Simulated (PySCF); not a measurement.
# Telling isomers of C4H13ClO2Si2 apart by NMR

No relativistic terms, one averaged value for each set of equivalent atoms, no solvent, one computed conformer. Geometry from GFN2-xTB; shieldings: GIAO PBE0/pcSseg-1; PySCF 2.14.0 with density-fitted response routines.

δ = σ(ref) − σ, references computed at the same level: TMS for 1H (σref 31.72), 13C (σref 186.93). Where no couplings were computed, multiplicities follow the n + 1 count of equivalent neighbours, and m marks all less simple cases (inequivalent or close neighbours, rings, F or P nearby). Shifts are as computed. Against solution values, carbons near 30 ppm lie about +3 ppm off and those near 130 ppm about +5 ppm. Of 1211 compounds with measured shifts, 218 miss one by over three times the rms of a fit or turn the order of signals round; such compounds aren't used in these exercises.

(1) Tabulate the signals of `CC(C)O[C@H](O[SiH3])[SiH2]Cl`, `CO[Si@@H](OC(C)C)[SiH2]Cl` and their relative energies.

(2) What is the quickest way to tell CC(C)O[C@H](O[SiH3])[SiH2]Cl from CO[Si@@H](OC(C)C)[SiH2]Cl?

Results:

(1) 
```json
{"SMILES": "CC(C)O[C@H](O[SiH3])[SiH2]Cl", "carbon types": "2×CH 2×CH3", "δC": "105.9, 84.4, 28.0, 26.0", "δH": "4.99 (m, 1H), 4.91 (s, 3H), 4.83 (m, 1H), 4.77 (m, 1H), 3.47 (m, 1H), 1.49 (d, 3H), 1.30 (d, 3H)", "E rel. (kcal/mol)": "36.0"}
{"SMILES": "CO[Si@@H](OC(C)C)[SiH2]Cl", "carbon types": "1×CH 3×CH3", "δC": "66.3, 52.6, 28.0, 27.1", "δH": "5.45 (m, 1H), 5.21 (m, 1H), 4.99 (m, 1H), 4.28 (m, 1H), 3.85 (s, 3H), 1.36 (d, 3H), 1.27 (d, 3H)", "E rel. (kcal/mol)": "0.0"}
```

Energies are electronic energies at PBE0/pcSseg-1 on these geometries, without zero-point or thermal terms, each for the one conformer computed, which needn't be the lowest.

(2) Both give the same number of carbon signals, but DEPT or the intensities differ. The first has an sp3 carbon bearing two oxygens (CH) at 105.9 ppm, the second a methyl carbon bonded to O (CH3) at 52.6 ppm. Their most deshielded carbons lie at 105.9 and 66.3 ppm. In the proton spectra the most deshielded non-exchanging signals are 4.99 (m, 1H) and 5.45 (m, 1H).

Time and hardware: of two timed runs behind this (PBE0/pcSseg-1 NMR shielding; inputs of 22 atoms), the shorter took 1.8 min of wall time and the longer 3.5 min, on one thread of Intel Xeon at 2.5 GHz or Intel Xeon at 2.7 GHz. The hosts were shared with other jobs, which can slow a run.
